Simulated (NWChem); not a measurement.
System: GaAsH₅F; SMILES of its parts [AsH3].[GaH2][F]

Input file for NWChem:

```
start job
memory heap 200 mb stack 900 mb global 1100 mb
geometry units angstroms noautoz
  Ga    -0.467227     1.227098    -0.004010
  H     -1.263971     1.244605     1.355043
  H     -0.909373     1.697358    -1.441235
  F      1.326440     1.197695     0.218582
  As    -0.040811    -1.408087    -0.377209
  H      0.734554    -2.022707     0.780798
  H      1.018293    -1.660134    -1.442381
  H     -0.900413    -2.636912    -0.686741
end
basis spherical
  * library def2-svp
end
dft
  xc m06-l
  grid fine
  iterations 150
  mulliken
end
task dft gradient
```

Parts of the log:

```
             Northwest Computational Chemistry Package (NWChem) 7.3.0
             --------------------------------------------------------

 CS  symmetry detected

                             Geometry "geometry" -> ""
                             -------------------------

 Output coordinates in angstroms (scale by  1.889725989 to convert to a.u.)

  No.       Tag          Charge          X              Y              Z
 ---- ---------------- ---------- -------------- -------------- --------------
    1 Ga                  31.0000    -0.36203416     1.26097027     0.00000000
    2 H                    1.0000    -0.97823316     1.51595607     1.42740107
    3 H                    1.0000    -0.97823316     1.51595607    -1.42740107
    4 F                    9.0000     1.44484977     1.20783354     0.00000000
    5 As                  33.0000    -0.02045813    -1.41272266     0.00000000
    6 H                    1.0000     0.88958446    -1.86335994     1.13517442
    7 H                    1.0000     0.88958446    -1.86335994    -1.13517442
    8 H                    1.0000    -0.92817347    -2.64592486     0.00000000

 Effective nuclear repulsion energy (a.u.)     422.6092378306

      Symmetry information
      --------------------

 Group name             Cs
 Group number              2
 Group order               2
 No. of unique centers     6

                                 NWChem DFT Module
                                 -----------------

 Summary of "ao basis" -> "ao basis" (spherical)
 ------------------------------------------------------------------------------
       Tag                 Description            Shells   Functions and Types
 ---------------- ------------------------------  ------  ---------------------
 Ga                         def2-svp                12       32   5s4p3d
 H                          def2-svp                 3        5   2s1p
 F                          def2-svp                 6       14   3s2p1d
 As                         def2-svp                12       32   5s4p3d

      Symmetry analysis of basis
      --------------------------

        a'         68
        a"         35

            General Information
            -------------------
          SCF calculation type: DFT
          Wavefunction type:  closed shell.
          No. of atoms     :     8
          No. of electrons :    78
           Alpha electrons :    39
            Beta electrons :    39
          Charge           :     0
          Spin multiplicity:     1
          Use of symmetry is: on ; symmetry adaption is: on
          Maximum number of iterations: 150
          AO basis - number of functions:   103
                     number of shells:    45
          Convergence on energy requested:  1.00D-06
          Convergence on density requested:  1.00D-05
          Convergence on gradient requested:  5.00D-04

              XC Information
              --------------
                        M06-L Method XC Functional
                         M06-L Exchange Functional  1.000
                       M06-L Correlation Potential  1.000

             Grid Information
             ----------------
          Grid used for XC integration:  fine
          Radial quadrature: Mura-Knowles
          Angular quadrature: Lebedev.
          Tag              B.-S. Rad. Rad. Pts. Rad. Cut. Ang. Pts.
          ---              ---------- --------- --------- ---------
          Ga                  1.30      140          11.0       974
          H                   0.35       60          12.0       590
          F                   0.50       70          12.0       590
          As                  1.15      140          11.0       974
          Grid pruning is: on
          Number of quadrature shells:   530
          Spatial weights used:  Erf1

      Superposition of Atomic Density Guess
      -------------------------------------

 Sum of atomic energies:       -4258.62439423

      Non-variational initial energy
      ------------------------------

 Total energy =   -4259.035811
 1-e energy   =   -6783.904560
 2-e energy   =    2102.259511
 HOMO         =      -0.323603
 LUMO         =       0.032086

      Symmetry analysis of molecular orbitals - initial
      -------------------------------------------------

  Numbering of irreducible representations:

     1 a'          2 a"

  Orbital symmetries:

     1 a'          2 a'          3 a'          4 a'          5 a"
     6 a'          7 a'          8 a"          9 a'         10 a'
    11 a'         12 a'         13 a'         14 a'         15 a"
    16 a'         17 a"         18 a'         19 a'         20 a'
    21 a"         22 a'         23 a"         24 a'         25 a'
    26 a'         27 a"         28 a'         29 a"         30 a'
    31 a'         32 a'         33 a'         34 a"         35 a'
    36 a"         37 a'         38 a"         39 a'         40 a'
    41 a'         42 a"         43 a'         44 a'         45 a'
    46 a"         47 a'         48 a'         49 a"

     ---------------------------------------------
      Total Density - Mulliken Population Analysis
     ---------------------------------------------

    Atom       Charge   Shell Charges
 -----------   ------   -------------------------------------------------------
    1 Ga  31    30.19   2.00  2.00  2.00  0.93  0.22  6.00  5.98  0.64  0.36  8.10  1.83  0.13
    2 H    1     1.18   0.68  0.48  0.01
    3 H    1     1.18   0.68  0.48  0.01
    4 F    9     9.75   1.99  1.16  0.81  3.58  2.22  0.00
    5 As  33    32.87   2.00  2.00  2.00  1.21  0.41  6.00  5.98  1.48  1.75  8.17  1.78  0.10
    6 H    1     0.95   0.63  0.31  0.01
    7 H    1     0.95   0.63  0.31  0.01
    8 H    1     0.94   0.61  0.31  0.01

   convergence    iter        energy       DeltaE   RMS-Dens  Diis-err
 ---------------- ----- ----------------- --------- --------- ---------
 d= 0,ls=0.0,diis     1  -4262.7780923701 -4.69D+03  2.60D-02  6.61D-01
 d= 0,ls=0.0,diis     2  -4262.2610227873  5.17D-01  1.94D-02  6.14D+00
 d= 0,ls=0.0,diis     3  -4262.8700260633 -6.09D-01  1.40D-03  1.31D-02
 d= 0,ls=0.0,diis     4  -4262.8703429357 -3.17D-04  4.57D-04  1.07D-02
 d= 0,ls=0.0,diis     5  -4262.8635327560  6.81D-03  6.26D-04  3.10D-03
  Resetting Diis
 d= 0,ls=0.0,diis     6  -4262.8640862368 -5.53D-04  1.19D-03  1.57D-03
 d= 0,ls=0.0,diis     7  -4262.8646394320 -5.53D-04  6.60D-04  3.15D-04
 d= 0,ls=0.0,diis     8  -4262.8647088586 -6.94D-05  1.25D-04  3.40D-04
 d= 0,ls=0.0,diis     9  -4262.8647342763 -2.54D-05  3.34D-05  1.80D-05
 d= 0,ls=0.0,diis    10  -4262.8647351400 -8.64D-07  1.56D-05  1.35D-06
 d= 0,ls=0.0,diis    11  -4262.8647352911 -1.51D-07  5.25D-06  5.39D-07

         Total DFT energy =    -4262.864735291057
      One electron energy =    -6784.789020648232
           Coulomb energy =     2269.731644539290
    Exchange-Corr. energy =     -170.416597012731
 Nuclear repulsion energy =      422.609237830615

 Numeric. integr. density =       78.000001129960

                  Occupations of the irreducible representations
                  ----------------------------------------------

                     irrep           alpha         beta
                     --------     --------     --------
                     a'               28.0         28.0
                     a"               11.0         11.0

                       DFT Final Molecular Orbital Analysis
                       ------------------------------------

 Vector   37  Occ=2.000000D+00  E=-3.099464D-01  Symmetry=a"
              MO Center=  7.2D-01,  1.2D+00, -1.2D-13, r^2= 2.3D+00
   Bfn.  Coefficient  Atom+Function         Bfn.  Coefficient  Atom+Function
  ----- ------------  ---------------      ----- ------------  ---------------
    48      0.516361  4 F  pz                51     -0.367198  4 F  pz
    14     -0.211859  1 Ga pz                33     -0.173464  2 H  s
    38      0.173464  3 H  s                 17     -0.165132  1 Ga pz
    11      0.120502  1 Ga pz                34     -0.051565  2 H  s
    39      0.051565  3 H  s                 89      0.047255  6 H  s

 Vector   38  Occ=2.000000D+00  E=-2.715246D-01  Symmetry=a'
              MO Center=  3.4D-01,  6.2D-02,  1.2D-12, r^2= 4.0D+00
   Bfn.  Coefficient  Atom+Function         Bfn.  Coefficient  Atom+Function
  ----- ------------  ---------------      ----- ------------  ---------------
    47      0.420594  4 F  py                60     -0.320475  5 As s
    50     -0.314110  4 F  py                69     -0.280545  5 As py
    72     -0.263544  5 As py                59      0.181327  5 As s
    71      0.173230  5 As px                66      0.167692  5 As py
    61     -0.152249  5 As s                 99      0.143867  8 H  s

 Vector   39  Occ=2.000000D+00  E=-2.588504D-01  Symmetry=a"
              MO Center= -1.4D-01,  1.4D+00,  1.4D-15, r^2= 3.2D+00
   Bfn.  Coefficient  Atom+Function         Bfn.  Coefficient  Atom+Function
  ----- ------------  ---------------      ----- ------------  ---------------
    48      0.386039  4 F  pz                34      0.286398  2 H  s
    39     -0.286398  3 H  s                 51     -0.283813  4 F  pz
    33      0.274840  2 H  s                 38     -0.274840  3 H  s
    14      0.213613  1 Ga pz                11     -0.129361  1 Ga pz
    21     -0.122544  1 Ga d  1               8      0.042331  1 Ga pz

 Vector   40  Occ=0.000000D+00  E=-2.201815D-02  Symmetry=a'
              MO Center= -1.7D-01, -9.1D-01, -7.3D-14, r^2= 4.7D+00
   Bfn.  Coefficient  Atom+Function         Bfn.  Coefficient  Atom+Function
  ----- ------------  ---------------      ----- ------------  ---------------
    71      0.767125  5 As px               100      0.755143  8 H  s
    90     -0.367027  6 H  s                 95     -0.367027  7 H  s
    72      0.361754  5 As py                 4      0.309741  1 Ga s
    15      0.267716  1 Ga px                68      0.265036  5 As px
    99      0.256670  8 H  s                 16      0.198061  1 Ga py

 Vector   41  Occ=0.000000D+00  E=-1.880162D-02  Symmetry=a"
              MO Center=  1.1D-01, -1.4D+00,  1.2D-14, r^2= 3.4D+00
   Bfn.  Coefficient  Atom+Function         Bfn.  Coefficient  Atom+Function
  ----- ------------  ---------------      ----- ------------  ---------------
    73      1.039541  5 As pz                90     -0.773964  6 H  s
    95      0.773964  7 H  s                 70      0.310584  5 As pz
    89     -0.253458  6 H  s                 94      0.253458  7 H  s
    67     -0.192740  5 As pz                87      0.123960  5 As d  1
    34     -0.117935  2 H  s                 39      0.117935  3 H  s

 Vector   42  Occ=0.000000D+00  E=-1.482652D-02  Symmetry=a'
              MO Center= -3.5D-01,  1.3D-01,  4.4D-14, r^2= 6.4D+00
   Bfn.  Coefficient  Atom+Function         Bfn.  Coefficient  Atom+Function
  ----- ------------  ---------------      ----- ------------  ---------------
    61      1.064952  5 As s                 16      0.711793  1 Ga py
   100     -0.585884  8 H  s                 60      0.496702  5 As s
    13      0.402284  1 Ga py                90     -0.403549  6 H  s
    95     -0.403549  7 H  s                  5     -0.326715  1 Ga s
    59     -0.283695  5 As s                 10     -0.191474  1 Ga py

     ---------------------------------------------
      Total Density - Mulliken Population Analysis
     ---------------------------------------------

    Atom       Charge   Shell Charges
 -----------   ------   -------------------------------------------------------
    1 Ga  31    30.26   2.00  2.00  2.00  1.04  0.02  6.00  5.99  0.88  0.23  8.06  1.81  0.25
    2 H    1     1.21   0.71  0.49  0.01
    3 H    1     1.21   0.71  0.49  0.01
    4 F    9     9.47   1.99  1.15  0.82  3.30  2.22  0.00
    5 As  33    32.92   2.00  2.00  2.00  1.35  0.34  6.00  5.98  1.61  1.56  8.15  1.77  0.17
    6 H    1     0.97   0.72  0.23  0.02
    7 H    1     0.97   0.72  0.23  0.02
    8 H    1     0.99   0.72  0.25  0.02

     -------------------------------------------
      Total Density - Lowdin Population Analysis
     -------------------------------------------

    Atom       Charge   Shell Charges
 -----------   ------   -------------------------------------------------------
    1 Ga  31    30.86   2.00  2.00  1.94  0.70  0.31  5.99  5.84  1.01  0.67  7.79  2.01  0.59
    2 H    1     1.11   0.61  0.48  0.02
    3 H    1     1.11   0.61  0.48  0.02
    4 F    9     9.29   1.98  1.04  0.77  3.19  2.31  0.00
    5 As  33    32.56   2.00  2.00  1.94  0.94  0.45  5.99  5.81  1.63  1.64  7.83  2.02  0.31
    6 H    1     1.02   0.62  0.36  0.04
    7 H    1     1.02   0.62  0.36  0.04
    8 H    1     1.04   0.62  0.38  0.04

     Multipole analysis of the density
     ---------------------------------

     L   x y z        total         alpha         beta         nuclear
     -   - - -        -----         -----         ----         -------
     0   0 0 0     -0.000000    -39.000000    -39.000000     78.000000

     1   1 0 0     -0.615462     -0.307731     -0.307731      0.000000
     1   0 1 0     -1.289264     -0.644632     -0.644632      0.000000
     1   0 0 1      0.000000      0.000000      0.000000      0.000000

     2   2 0 0    -34.075710    -65.646053    -65.646053     97.216395
     2   1 1 0     -1.397165      1.653354      1.653354     -4.703872
     2   1 0 1     -0.000000     -0.000000     -0.000000      0.000000
     2   0 2 0    -29.023909   -276.670006   -276.670006    524.316102
     2   0 1 1     -0.000000     -0.000000     -0.000000      0.000000
     2   0 0 2    -32.029616    -27.892507    -27.892507     23.755397

            General Information
            -------------------
          SCF calculation type: DFT
          Wavefunction type:  closed shell.
          No. of atoms     :     8
          No. of electrons :    78
           Alpha electrons :    39
            Beta electrons :    39
          Charge           :     0
          Spin multiplicity:     1
          Use of symmetry is: on ; symmetry adaption is: on
          Maximum number of iterations: 150
          AO basis - number of functions:   103
                     number of shells:    45
          Convergence on energy requested:  1.00D-06
          Convergence on density requested:  1.00D-05
          Convergence on gradient requested:  5.00D-04

              XC Information
              --------------
                        M06-L Method XC Functional
                         M06-L Exchange Functional  1.000
                       M06-L Correlation Potential  1.000

[...]

                         DFT ENERGY GRADIENTS

    atom               coordinates                        gradient
                 x          y          z           x          y          z
   1 Ga     -0.684145   2.382888   0.000000    0.001125  -0.002484   0.000000
   2 H      -1.848593   2.864742   2.697397   -0.001141   0.000040   0.002812
   3 H      -1.848593   2.864742  -2.697397   -0.001141   0.000040  -0.002812
   4 F       2.730370   2.282474   0.000000    0.002141   0.000690   0.000000
   5 As     -0.038660  -2.669659   0.000000   -0.003779   0.008972   0.000000
   6 H       1.681071  -3.521240   2.145169    0.002559  -0.001613   0.002883
   7 H       1.681071  -3.521240  -2.145169    0.002559  -0.001613  -0.002883
   8 H      -1.753994  -5.000073   0.000000   -0.002323  -0.004033   0.000000
```

Level: M06-L/def2-SVP. Coordinates come from a PBE-D3(BJ)/def2-SVP optimisation.
